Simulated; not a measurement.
H₆B₂, singlet, geometry from GFN2-xTB; CAM-B3LYP/def2-SVPD.

The input:
Input:
```yaml
crystal:
  periodic: [false, false, false]
  atoms:
    - {symbol: B, position_ang: [0.90405671, 0.00013343, -0.00128492]}
    - {symbol: B, position_ang: [-0.90405671, -0.00013343, 0.00128492]}
    - {symbol: H, position_ang: [-0.00015442, 0.95045980, -0.00994557]}
    - {symbol: H, position_ang: [1.51159528, 0.01074595, 1.00347935]}
    - {symbol: H, position_ang: [1.50873984, -0.01030016, -1.00777209]}
    - {symbol: H, position_ang: [0.00015442, -0.95045980, 0.00994557]}
    - {symbol: H, position_ang: [-1.50873984, 0.01030016, 1.00777209]}
    - {symbol: H, position_ang: [-1.51159528, -0.01074595, -1.00347935]}
basis:
  gaussian:
    orbitals: def2-SVPD
hamiltonian:
  xc: cam_b3lyp
```

The log (banner, timings and long lists left out):

```
Functional definition: CAM-B3LYP
702 factors; their error is unknown
365 factors; integrals over basis functions are off by at most 3.2e-6 eV
mean field evaluation 1: about -1446.4294 eV, gradient 1.6e1 eV
mean field evaluation 2: about -1447.1169 eV, gradient 7.6e0 eV
mean field evaluation 4: about -1447.2963 eV, gradient 1.2e-1 eV
mean field evaluation 8: about -1447.2889 eV, gradient 7.8e-3 eV
mean field -1447.28894258 eV, -53.1868876320 hartree, gradient 7.7e-5 eV, S^2 0.000000; 0 other end points of the search recorded, 0 dependent functions left out
reference -1447.28907203 eV, -53.1868923892 hartree; 8, 8 occupied and 80, 80 virtual orbitals, 702 factors
Total energy: -1447.28907203 eV, -53.1868923892 hartree
```
